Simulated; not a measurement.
Problem. Charge is removed step by step from the 5s1/2 level of I2+, starting from [Kr] 4d10 5s2 5p3. Calculated with a radial shooting solver on a logarithmic mesh with Libxc functionals: Dirac Kohn-Sham, BLYP, spin-unpolarised, spherical densities, finite nucleus; open shells are shared between the two j in proportion to 2j + 1; Fermi nuclear charge, rms radius 4.75 fm. At the starting occupation the eigenvalue is -35.862 eV. Estimate the energy to remove one whole electron from this level, the eigenvalue at the end, and how far E(n) bends from a straight line.

Solution. Delta-SCF 41.440 eV; final eigenvalue -47.124 eV; the deviation from the straight line is -1.408 eV at 0.5 electron removed, the largest on the grid computed. Slater's transition state (half an electron removed) gives 41.414 eV. Integrating minus the eigenvalue over the occupation (Janak's theorem) gives 41.440 eV. The mean slope of the eigenvalue, de/dn, is 11.3 eV per electron.

Cost: 5 timed runs behind this took 0.16 to 0.17 s of wall time each (median 0.17 s), on one thread (processor not recorded).
